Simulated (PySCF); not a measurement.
Finite-field polarisability of Al+ (aluminium, charge +1)

[Ne] 3s2, closed-shell 1S. Computed with PySCF 2.14 in dyall-av3z (19s12p3d2f, 84 functions), with the non-relativistic Hamiltonian (point nucleus). Frozen: [Ne]. Energy changes in a uniform field (μhartree):

| axis | F (au) | HF | MP2 | CCSD | CCSD(T) |
| --- | --- | --- | --- | --- | --- |
| x | 0.0028 | -103.197 | -99.490 | -97.852 | -97.852 |
| x | 0.0056 | -412.879 | -398.049 | -391.493 | -391.493 |

Question: Derive α along x at CCSD(T) from the two fields.

Answer: With ΔE = −αF²/2 − γF⁴/24, α = −(16 ΔE(F) − ΔE(2F))/(6F²) = 24.96 bohr³.

Question: And the mean polarisability at each level?

Answer: HF 26.32, MP2 25.38, CCSD 24.96, CCSD(T) 24.96 bohr³.
